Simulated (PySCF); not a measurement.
## Structure from NMR data

Molecular formula: C8H11FSi. Simulated spectra:

1H NMR (500 MHz, computed): δ 6.38 (m, 1H), 6.22 (m, 1H), 6.16 (m, 1H), 6.00 (m, 1H), 5.47 (m, 1H), 5.42 (m, 1H), 5.37 (m, 1H), 5.33 (m, 1H), 3.05 (m, 1H), 2.18 (m, 1H), 2.14 (m, 1H).

13C{1H} NMR (computed): δ 151.5 (CH), 151.3 (CH), 135.5 (C), 134.1 (CH), 128.8 (CH), 122.6 (CH2), 45.9 (CH), 32.5 (CH2).

Single conformer, non-relativistic Hamiltonian, isolated molecule. Shielding tensors at PBE0/pcSseg-1 (GIAO); GFN2-xTB geometry; PySCF.

δ = σ(ref) − σ, references computed at the same level: 1H and 13C vs TMS.

Choose the structure that fits.
A. C=C[C@@H]1C=C([SiH2]F)C=CC1
B. F[C@@H]1CC[C@H]1C1=CC=C[SiH2]1
C. C#C[Si@@H]1C[C@@H](C2CC2)[C@H]1F
D. C#C[Si@@H]1C[C@H](C2CC2)[C@@H]1F
E. F[C@@H]1CC[C@@H]1C1=CC=C[SiH2]1
F. C#C[Si@](F)(C#CC)C(C)C

Answers

A. 

1. Rings plus π bonds: 4 (1 ring in the answer).
2. 8 carbon signals for 8 carbons: no two carbons are equivalent.
3. Carbon types of the structure: 1 × C, 5 × CH, 2 × CH2, leaving 2 H on heteroatoms.
4. δC 151.5, 151.3, 134.1, 128.8: alkene CH; as expected for a trigonal carbon in a double bond.
5. δC 135.5: fully substituted alkene carbon; as expected for a trigonal carbon in a double bond.
6. δC 122.6: terminal =CH2 carbon; as expected for a trigonal carbon in a double bond.
7. δC 45.9: allylic sp3 CH; a saturated carbon with 3 carbon neighbours and no heteroatom attached.
8. δH 3.05: hydrogen on an allylic sp3 CH; allylic position.

The others: C#C[Si@](F)(C#CC)C(C)C would give 5 signals for carbon-bound and other non-exchanging H, not 11; C#C[Si@@H]1C[C@@H](C2CC2)[C@H]1F has carbons computed at 107.6, 95.9, 87.4, 50.2, 18.2, 16.0, 8.9, 4.1, with a different DEPT pattern; F[C@@H]1CC[C@H]1C1=CC=C[SiH2]1 has carbons computed at 159.3, 156.7, 146.9, 132.1, 96.8, 50.7, 28.4, 19.2; C#C[Si@@H]1C[C@H](C2CC2)[C@@H]1F has carbons computed at 107.9, 95.7, 85.5, 50.0, 21.9, 16.6, 7.2, 5.2, with a different DEPT pattern; F[C@@H]1CC[C@@H]1C1=CC=C[SiH2]1 has carbons computed at 156.2, 154.2, 150.1, 133.8, 89.9, 50.2, 30.7, 22.4.

Splittings by 19F in the carbon and heteronuclear signals aren't shown, as no couplings were computed. Shifts are as computed. Against solution values, carbons near 30 ppm lie about +3 ppm off and those near 130 ppm about +5 ppm. Of 1309 compounds with measured shifts, 239 miss one by over three times the rms of a fit or turn the order of signals round; such compounds aren't used in these exercises. No couplings were computed; multiplicities are counted from neighbouring protons, with m where these are inequivalent, close in shift, in a saturated or five-membered ring or joined by F or P, and br s for small geminal =CH2 splittings.

Cost: 6 timed runs behind this (PBE0/pcSseg-1 NMR shielding; inputs of 21 atoms) took 40 to 99 s of wall time each (median 96 s), on one thread of Arm Neoverse N1 or Arm Neoverse V2. The hosts were shared with other jobs.
